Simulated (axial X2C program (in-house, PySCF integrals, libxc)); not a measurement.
## Spin–orbit effects down a group: molecules with Li (ions), CCSD(T)

Calculated with an in-house relativistic program for diatomic molecules, spin-free (one-electron X2C) or two-component (2c: spin–orbit coupling with atomic mean-field Coulomb and Gaunt terms, which also bring small scalar terms), in Dyall basis sets with cores contracted in-house; open shells are unrestricted.

Basis sets: Bh dyall-cv3z, Li dyall-cv3z, Mn dyall-cv3z, Re dyall-cv3z, Tc dyall-cv3z. Frozen shells (counts by l): LiMn⁺ Mn 3s2p, Li 1s, 7 electrons correlated; LiTc⁺ Tc 4s3p1d, Li 1s, 7 electrons correlated; LiRe⁺ Re 5s4p2d1f, Li 1s, 7 electrons correlated; LiBh⁺ Bh 6s5p3d2f, Li 1s, 7 electrons correlated. Coupled cluster in natural virtuals with an MP2 remainder. Where the outer core of a metal is frozen, bonds come out longer and ionisation energies lower.

| molecule | spin-free state | Re (Å) | ωe (cm⁻¹) | De (eV) | 2c state | Re 2c (Å) | ωe 2c (cm⁻¹) | De 2c (eV) |
| --- | --- | --- | --- | --- | --- | --- | --- | --- |
| LiMn⁺ | M_S = 5/2, Λ = 0 | 2.913 | 254.7 | 0.76 | Ω = 5/2 | 2.913 | 254.7 | 0.76 |
| LiTc⁺ | M_S = 5/2, Λ = 0 | 2.911 | 268.1 | 0.94 | Ω = 5/2 | 2.911 | 268.0 | 0.94 |
| LiRe⁺ | M_S = 5/2, Λ = 0 | 2.877 | 268.9 | 0.74 | Ω = 5/2 | 2.877 | 268.8 | 0.74 |
| LiBh⁺ | M_S = 5/2, Λ = 0 | 2.846 | 279.6 | 0.69 | Ω = 5/2 | 2.835 | 278.7 | 0.64 |

Fragments in 2c: Mn + Li+, Tc + Li+, Re + Li+, Bh + Li+. Each entry is the lowest single determinant of a limited PBE0 search at one distance. De goes to single-determinant-based atoms at the same level (for ions the charge split of lowest energy) and is withheld (n/a) where an atom does not fit its ground term or J level. Main or longest-lived isotopes. One determinant is a doubtful description, or other states lie close, for LiMn⁺, LiTc⁺, LiRe⁺, LiBh⁺; these need not be ground states, and all values refer to the states named. With several unpaired electrons the Ω given is that of one determinant, not necessarily of the lowest component.

Run times: 8 timed runs behind this (inputs of 2 atoms) took 13 to 25 s of wall time each (median 16 s), on one thread of various AMD EPYC, Arm Neoverse and Intel Xeon processors (where recorded). Some hosts were shared with other jobs, which can slow a run.
